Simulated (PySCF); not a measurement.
B(Cl)(Et)(NH2) (C₂H₇BClN), SMILES NB(Cl)CC. Heavy atoms are numbered as in [B:1]([Cl:2])([CH2:3][CH3:4])[NH2:10]. Hydrogens are named by the atom that carries them.

Geometry: PBE-D3(BJ)/def2-SVP. This is a generated structure with no PubChem entry under its InChIKey; it may be hypothetical. The values are those of a single conformer.

Method: HF/def2-TZVP (PySCF).

Atomic charges (e), one atom of each kind:

```csv
atom,IAO,Löwdin,Mulliken,meta-Löwdin
B1,0.37,-0.98,0.35,0.30
Cl2,-0.19,0.46,-0.24,-0.20
C3 (CH2),-0.38,-0.25,-0.25,-0.28
C4 (CH3),-0.34,-0.29,-0.34,-0.26
H on C3,0.13,0.16,0.11,0.10
H on C4,0.11,0.11,0.11,0.08
N10 (NH2),-0.61,0.02,-0.58,-0.50
H on N10,0.28,0.19,0.26,0.24
```

Computed Mayer and Wiberg (Löwdin basis) orders of the bonds:
```json
[
 {"bond": "B1–Cl2", "Mayer": "1.16", "Wiberg": "1.96"},
 {"bond": "B1–C3", "Mayer": "1.03", "Wiberg": "1.23"},
 {"bond": "C3–C4", "Mayer": "0.95", "Wiberg": "1.25"},
 {"bond": "B1–N10", "Mayer": "1.33", "Wiberg": "1.85"}
]
```
